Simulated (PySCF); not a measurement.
Here is a job for PySCF.
```python
from pyscf import gto, scf, dft, solvent

mol = gto.M(
    atom='''
F    -0.000000   -0.000000   -1.140699
H     0.000000    0.000000    0.000000
F     0.000000    0.000000    1.140699
''',
    basis='6-31g',
    charge=-1,
    spin=0,
    verbose=4,
)

mf = dft.RKS(mol)
mf.xc = 'b3lyp'
mf = mf.ddCOSMO()
mf.with_solvent.eps = 7.4257
mf.kernel()
mf.analyze()
```

Question: Predict the total energy from B3LYP/6-31G, ddCOSMO(tetrahydrofuran) (PySCF).

Answer: -200.3677 Eh

Question: Estimate the number of basis functions that B3LYP/6-31G, ddCOSMO(tetrahydrofuran) returns for this input.

Answer: 20

Question: What HOMO-LUMO gap does B3LYP/6-31G, ddCOSMO(tetrahydrofuran) give?

Answer: 14.05 eV

Question: Estimate the HOMO energy that B3LYP/6-31G, ddCOSMO(tetrahydrofuran) returns for this input.

Answer: -5.59 eV

Question: What nuclear repulsion energy does B3LYP/6-31G, ddCOSMO(tetrahydrofuran) give?

Answer: 27.1385 Eh
